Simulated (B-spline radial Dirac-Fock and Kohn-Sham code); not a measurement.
# Two-hole binding energies of Es

System: the Es atom in the configuration [Rn] 5f11 7s2.

These are calculated numbers from a radial atomic solver; the model is Dirac-Fock (average of configuration) total-energy differences with a finite nucleus, the Breit interaction including its frequency dependence, and self-energy and vacuum-polarisation corrections. U is the two-hole binding energy less the two single-hole energies, the effective repulsion of the holes after relaxation. Each two-hole energy is an average over J within one jj subconfiguration.

```
          holes  E(a) (eV)  E(b) (eV)  E(ab) (eV)  U (eV)
   1s⁻¹ 3d3/2⁻¹   138397.0     4623.4    143174.7   154.3
   2s⁻¹ 2p3/2⁻¹    26796.6    20387.2     47485.2   301.5
2p1/2⁻¹ 2p3/2⁻¹    25868.7    20387.2     46627.9   372.0
        2p3/2⁻²    20387.2    20387.2     41111.6   337.3
   2s⁻¹ 3p1/2⁻¹    26796.6     6571.0     33523.1   155.5
   2p1/2⁻¹ 3s⁻¹    25868.7     6993.0     33009.0   147.3
   2s⁻¹ 3d5/2⁻¹    26796.6     4375.1     31310.8   139.2
2p3/2⁻¹ 3d3/2⁻¹    20387.2     4623.4     25160.9   150.2
        3d3/2⁻²     4623.4     4623.4      9356.2   109.3
3d3/2⁻¹ 3d5/2⁻¹     4623.4     4375.1      9106.3   107.8
        3d5/2⁻²     4375.1     4375.1      8854.1   103.9
4d3/2⁻¹ 4d5/2⁻¹     1037.6      974.4      2048.6    36.6
5p1/2⁻¹ 5p3/2⁻¹      361.8      272.9       653.2    18.5
        5p3/2⁻²      272.9      272.9           ?       ?
```

Question: Give the missing two-hole energy and U.

Answer: E(ab) = 564.1 eV and U = 18.3 eV.
